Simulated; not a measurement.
All-electron atom: neutral roentgenium in [Rn] 5f14 6d10 7s1 (a chosen configuration; the ground configuration is not known).

Method: scalar-relativistic Kohn-Sham, PBE, spin-polarised, spherical densities, point nucleus; open shells are filled with parallel spins first (spin-orbit coupling, left out, can overturn this in heavy ions); computed with a radial shooting solver on a logarithmic mesh with Libxc functionals.

Energy parts (hartree):
total: -45924.0487
kinetic: 61410.9764
electron-nucleus: -123043.2737
Hartree: 16381.2415
exchange-correlation: -672.9929

Orbitals (lengths in bohr, moments of r in powers of bohr):
orbital,occ.,eigenvalue (hartree),<r>,<r^4>,<1/r>
1s up,1,-6943.816,0.009892,6.430e-08,187.6
1s down,1,-6943.815,0.009892,6.430e-08,187.6
2s up,1,-1407.549,0.04162,7.886e-06,44.08
2s down,1,-1407.548,0.04162,7.886e-06,44.08
2p up,3,-1055.605,0.04206,9.648e-06,30.99
2p down,3,-1055.604,0.04206,9.648e-06,30.99
3s up,1,-375.7645,0.1088,0.0002819,15.64
3s down,1,-375.7642,0.1088,0.0002819,15.64
3p up,3,-281.9725,0.1187,0.0004214,12.12
3p down,3,-281.9723,0.1187,0.0004214,12.12
3d up,5,-225.6814,0.1095,0.0003396,10.92
3d down,5,-225.6812,0.1095,0.0003396,10.92
4s up,1,-106.5165,0.2322,0.005285,6.814
4s down,1,-106.5161,0.2322,0.005285,6.814
4p up,3,-76.25274,0.2612,0.008661,5.501
4p down,3,-76.25231,0.2612,0.008661,5.501
4d up,5,-54.82901,0.2698,0.01055,4.923
4d down,5,-54.82855,0.2698,0.01055,4.923
4f up,7,-34.78376,0.2564,0.009664,4.565
4f down,7,-34.78333,0.2564,0.009664,4.565
5s up,1,-27.17159,0.4595,0.07724,3.213
5s down,1,-27.17110,0.4595,0.07724,3.213
5p up,3,-17.16810,0.5332,0.1430,2.611
5p down,3,-17.16749,0.5332,0.1430,2.612
5d up,5,-9.41359,0.6028,0.2480,2.227
5d down,5,-9.41268,0.6028,0.2480,2.227
5f up,7,-2.31512,0.7302,0.6576,1.779
5f down,7,-2.31401,0.7301,0.6563,1.779
6s up,1,-4.68129,0.9463,1.400,1.447
6s down,1,-4.68030,0.9462,1.399,1.447
6p up,3,-2.06021,1.200,3.836,1.095
6p down,3,-2.05745,1.198,3.798,1.097
6d up,5,-0.23920,1.868,33.41,0.6998
6d down,5,-0.22485,1.855,32.80,0.7058
7s up,1,-0.32235,2.550,88.14,0.4987
7s down,0,-0.29936,2.562,91.57,0.4978

The highest occupied level is 6d down at -6.119 eV. The configuration is held as typed, so some empty levels lie below it. Summed over all electrons, <r^2> = 78.19 bohr^2, which gives a Langevin (diamagnetic) susceptibility term of -61.9 x 10^-6 cm^3/mol. The density falls to 0.001 e/bohr^3 at r = 4.35 bohr. Spin moment in Bohr magnetons: 1.

Timing: the run behind this needed 0.34 s of wall time on one thread (processor not recorded).
